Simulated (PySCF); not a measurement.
Isomers of C7H13P.

All values: PBE0/pcSseg-1 (PySCF) at GFN2-xTB geometries, gas phase, one conformer each.

Question: Rank by HOMO–LUMO gap, highest first.
A. `[CH3:1][CH2:2][CH2:3][CH2:4][P:5]1[CH:6]=[C:7]1[CH3:8]` with C1–C2–C3–C4 -64°, C2–C3–C4–P5 81°, C3–C4–P5–C6 49°
B. `C1CP2CCC1CC2`
C. `[CH2:1]=[P:2]1([C@@H:3]([CH3:4])[CH2:5][CH3:6])[CH:7]=[CH:8]1` with C1–P2–C3–C4 170°, P2–C3–C5–C6 -59°
D. `C=[P@]12CC[C@H](CC1)C2`
E. `[CH3:1][P:2]([CH3:3])[C:4]1=[CH:5][CH2:6][CH2:7][CH2:8]1` with C1–P2–C4–C5 26°, C4–C5–C6–C7 -14°, C5–C6–C7–C8 20°, C6–C7–C8–C4 -20°, P2–C4–C8–C7 -163°
F. `[CH2:1]=[CH:2][CH2:3][P:4]([CH3:5])[CH:6]1[CH2:7][CH2:8]1` with C1–C2–C3–P4 111°, C2–C3–P4–C5 -73°, C3–P4–C6–C7 -94°

Answer: B (7.37 eV), F (6.91 eV), E (6.51 eV), A (6.37 eV), D (6.09 eV), C (4.68 eV).

Question: Rank by LUMO energy, lowest first.
A. `[CH3:1][P:2]([CH3:3])[C:4]1=[CH:5][CH2:6][CH2:7][CH2:8]1` with C1–P2–C4–C5 26°, C4–C5–C6–C7 -14°, C5–C6–C7–C8 20°, C6–C7–C8–C4 -20°, P2–C4–C8–C7 -163°
B. `[CH:1]#[C:2][CH2:3][P:4]([CH3:5])[CH:6]([CH3:7])[CH3:8]` with C2–C3–P4–C5 66°, C3–P4–C6–C7 72°
C. `[CH2:1]=[P:2]1([C@@H:3]([CH3:4])[CH2:5][CH3:6])[CH:7]=[CH:8]1` with C1–P2–C3–C4 170°, P2–C3–C5–C6 -59°
D. `[CH3:1][CH2:2][CH2:3][CH2:4][P:5]1[CH:6]=[C:7]1[CH3:8]` with C1–C2–C3–C4 -64°, C2–C3–C4–P5 81°, C3–C4–P5–C6 49°
E. `[CH3:1][CH:2]=[C:3]=[P:4][C@@H:5]([CH3:6])[CH2:7][CH3:8]` with C3–P4–C5–C6 50°, P4–C5–C7–C8 -65°
F. `C1C2CCP(C1)CC2`

Answer: E (-1.15 eV), C (-0.58 eV), D (0.13 eV), A (0.35 eV), B (0.79 eV), F (1.06 eV).

Question: Rank by the highest Hirshfeld charge on any atom, highest value first.
A. `[CH2:1]=[CH:2][CH2:3][P:4]([CH3:5])[CH:6]1[CH2:7][CH2:8]1` with C1–C2–C3–P4 111°, C2–C3–P4–C5 -73°, C3–P4–C6–C7 -94°
B. `[CH3:1][CH2:2][CH2:3][CH2:4][P:5]1[CH:6]=[C:7]1[CH3:8]` with C1–C2–C3–C4 -64°, C2–C3–C4–P5 81°, C3–C4–P5–C6 49°
C. `[CH3:1][CH:2]=[C:3]=[P:4][C@@H:5]([CH3:6])[CH2:7][CH3:8]` with C3–P4–C5–C6 50°, P4–C5–C7–C8 -65°
D. `CC#CPC(C)(C)C`
E. `[P@]12(=C)CC[C@H](CC1)C2`
F. `[CH2:1]=[P:2]1([C@@H:3]([CH3:4])[CH2:5][CH3:6])[CH:7]=[CH:8]1` with C1–P2–C3–C4 170°, P2–C3–C5–C6 -59°

Answer: E (+0.350 e), F (+0.323 e), A (+0.159 e), D (+0.139 e), B (+0.100 e), C (+0.086 e).

All values together:

```csv
SMILES,μ (D),HOMO (eV),LUMO (eV),lowest IAO charge (e),highest IAO charge (e),lowest Hirshfeld charge (e),highest Hirshfeld charge (e)
CCCCP1C=C1C,1.80,-6.24,0.13,-0.454 (C),+0.394 (P),-0.128 (C),+0.100 (P)
C1CP2CCC1CC2,1.54,-6.31,1.06,-0.450 (C),+0.466 (P),-0.118 (C),+0.129 (P)
CC#CPC(C)(C)C,1.66,-6.55,0.20,-0.437 (C),+0.387 (P),-0.133 (C),+0.139 (P)
C=[P@]12CC[C@H](CC1)C2,3.33,-5.19,0.91,-0.899 (C),+1.133 (P),-0.328 (C),+0.350 (P)
C=P1([C@@H](C)CC)C=C1,2.80,-5.26,-0.58,-0.890 (C),+1.120 (P),-0.313 (C),+0.323 (P)
C#CCP(C)C(C)C,1.58,-6.70,0.79,-0.611 (C),+0.496 (P),-0.168 (C),+0.164 (P)
C=CP1CCCCC1,1.32,-6.41,-0.14,-0.436 (C),+0.484 (P),-0.116 (C),+0.146 (P)
C1CC2CCCP2C1,1.52,-6.39,1.12,-0.438 (C),+0.416 (P),-0.118 (C),+0.124 (P)
CP(C)C1=CCCC1,1.26,-6.16,0.35,-0.609 (C),+0.519 (P),-0.167 (C),+0.147 (P)
CC=C=P[C@@H](C)CC,1.65,-6.74,-1.15,-0.420 (C),+0.314 (P),-0.126 (C),+0.086 (P)
C=CCP(C)C1CC1,1.17,-6.63,0.29,-0.610 (C),+0.499 (P),-0.171 (C),+0.159 (P)
CCCP1C=C1CC,1.83,-6.28,0.07,-0.447 (C),+0.392 (P),-0.129 (C),+0.095 (P)
```

Conformers: `[CH3:1][CH2:2][CH2:3][CH2:4][P:5]1[CH:6]=[C:7]1[CH3:8]` with C1–C2–C3–C4 -64°, C2–C3–C4–P5 81°, C3–C4–P5–C6 49°; `[CH2:1]=[P:2]1([C@@H:3]([CH3:4])[CH2:5][CH3:6])[CH:7]=[CH:8]1` with C1–P2–C3–C4 170°, P2–C3–C5–C6 -59°; `[CH:1]#[C:2][CH2:3][P:4]([CH3:5])[CH:6]([CH3:7])[CH3:8]` with C2–C3–P4–C5 66°, C3–P4–C6–C7 72°; `[CH2:1]=[CH:2][P:3]1[CH2:4][CH2:5][CH2:6][CH2:7][CH2:8]1` with C1–C2–P3–C4 -78°, C2–P3–C4–C5 -160°, P3–C4–C5–C6 66°, C4–C5–C6–C7 -62°, C5–C6–C7–C8 62°; `[CH2:1]1[CH2:2][CH:3]2[CH2:4][CH2:5][CH2:6][P:7]2[CH2:8]1` with C8–C1–C2–C3 -50°, C1–C2–C3–C4 -80°, C2–C3–C4–C5 138°, C3–C4–C5–C6 -45°; `[CH3:1][P:2]([CH3:3])[C:4]1=[CH:5][CH2:6][CH2:7][CH2:8]1` with C1–P2–C4–C5 26°, C4–C5–C6–C7 -14°, C5–C6–C7–C8 20°, C6–C7–C8–C4 -20°, P2–C4–C8–C7 -163°; `[CH3:1][CH:2]=[C:3]=[P:4][C@@H:5]([CH3:6])[CH2:7][CH3:8]` with C3–P4–C5–C6 50°, P4–C5–C7–C8 -65°; `[CH2:1]=[CH:2][CH2:3][P:4]([CH3:5])[CH:6]1[CH2:7][CH2:8]1` with C1–C2–C3–P4 111°, C2–C3–P4–C5 -73°, C3–P4–C6–C7 -94°; `[CH3:1][CH2:2][CH2:3][P:4]1[CH:5]=[C:6]1[CH2:7][CH3:8]` with C1–C2–C3–P4 -63°, C2–C3–P4–C5 113°, C5–C6–C7–C8 -10°.

Timing: 12 timed runs behind this (PBE0/pcSseg-1 NMR shielding; inputs of 21 atoms) needed 39 s to 2.3 min of wall time each (median 58 s), on one thread of various Arm Neoverse and Intel Xeon processors (where recorded). Some hosts were shared with other jobs, which can slow a run.
